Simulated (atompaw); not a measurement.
# How hard is this Gd (Z = 64) PAW (atompaw) potential?

| Property | Result |
| --- | --- |
| Element | Gd |
| Generator | atompaw 4.2.0.5 |
| Type | PAW |
| Functional | PBE |
| Relativity | scalar-relativistic |
| Frozen core | [Kr] 4d10 |
| Valence charge | 18 |
| Reference configuration | 4f7 5s2 5p6 5d1 6s0 6p0 (charge +2) |
| Partial waves | 5s (bound): rc 2.30 bohr; 6s (bound, empty): rc 3.00 bohr; 5p (bound): rc 2.40 bohr; 6p (bound, empty): rc 2.25 bohr; 5d (bound): rc 3.00 bohr; 5d channel at 0.85 Ry: rc 3.00 bohr; 4f (bound): rc 1.35 bohr; 4f channel at 1.85 Ry: rc 1.35 bohr |
| Local potential | bessel scheme, radius 2.55 bohr |
| Core correction | smooth core density matched at 1.55 bohr |
| Augmentation charge | besselshape compensation charge, radius 2.30 bohr; PAW radius 3.00 bohr; waves and projectors: custom rrkj vanderbiltortho |

The pseudo-atom Hamiltonian at the reference potential is diagonalised in spherical Bessel functions j_l(qr) that vanish at 20 bohr, with q² up to the cutoff. All-electron valence levels (Ry): 5s -4.6684, 6s -1.1048, 5p -3.0122, 6p -0.7887, 5d -1.1155, 4f -1.6511.

Q: How do the lowest levels (Ry) of each channel move with the cutoff, and are there ghosts?

A:

| cutoff (Ry) | s #1 | s #2 | s #3 | p #1 | p #2 | d #1 | f #1 | f #2 | Σ f·Δε (mRy) |
| --- | --- | --- | --- | --- | --- | --- | --- | --- | --- |
| 8 | -4.6562 | -1.1047 | -0.4595 | -2.9677 | -0.7468 | -1.1033 | -0.3223 | -0.1784 | 9605.6 |
| 12 | -4.6679 | -1.1048 | -0.4595 | -3.0088 | -0.7650 | -1.1153 | -0.3235 | -0.1792 | 9315.8 |
| 21 | -4.6684 | -1.1048 | -0.4595 | -3.0120 | -0.7863 | -1.1155 | -0.3260 | -0.1812 | 9277.5 |
| 30 | -4.6684 | -1.1048 | -0.4595 | -3.0122 | -0.7885 | -1.1156 | -0.3715 | -0.2339 | 8957.7 |
| 40 | -4.6684 | -1.1048 | -0.4595 | -3.0122 | -0.7886 | -1.1156 | -1.1441 | -0.3146 | 3549.3 |
| 50 | -4.6684 | -1.1048 | -0.4595 | -3.0122 | -0.7886 | -1.1156 | -1.5239 | -0.3172 | 890.5 |
| 70 | -4.6684 | -1.1048 | -0.4595 | -3.0122 | -0.7887 | -1.1156 | -1.6468 | -0.3177 | 30.7 |
| 90 | -4.6684 | -1.1048 | -0.4595 | -3.0122 | -0.7887 | -1.1156 | -1.6496 | -0.3177 | 11.0 |
| 110 | -4.6684 | -1.1048 | -0.4595 | -3.0122 | -0.7887 | -1.1156 | -1.6507 | -0.3177 | 3.0 |
| 160 | -4.6684 | -1.1048 | -0.4595 | -3.0122 | -0.7887 | -1.1156 | -1.6511 | -0.3177 | 0.6 |
| 200 | -4.6684 | -1.1048 | -0.4595 | -3.0122 | -0.7887 | -1.1156 | -1.6511 | -0.3177 | 0.3 |
| 400 | -4.6684 | -1.1048 | -0.4595 | -3.0122 | -0.7887 | -1.1156 | -1.6512 | -0.3177 | 0.0 |

Result: no extra level below or beside the all-electron valence levels (s, p, d, f tested); 10 mRy is reached at 100 Ry and 1 mRy at 160 Ry.

The atompaw run behind this took 12 s of wall time on one thread (processor not recorded).
